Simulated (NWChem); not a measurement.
```
             SMILES    formula       geometry optimised at
-  ----------------  ---------  --------------------------
A      Cl[SiH]1OCO1  CH3ClO2Si  B3LYP/6-31G* (spherical d)
B      C=C[SiH](O)F   C2H5FOSi  B3LYP/6-31G* (spherical d)
C  F[Si@@H]1C=NC=N1  C2H3FN2Si  B3LYP/6-31G* (spherical d)
D   N#C/N=C\[SiH2]F  C2H3FN2Si  B3LYP/6-31G* (spherical d)
```

### Question
Rank by dipole moment, lowest first, as NWChem gives it at PBE/def2-TZVP. Flexible species stand in one conformer each, which need not be the lowest.

### Answer
A (0.88 D), C (1.61 D), B (2.18 D), D (2.96 D)
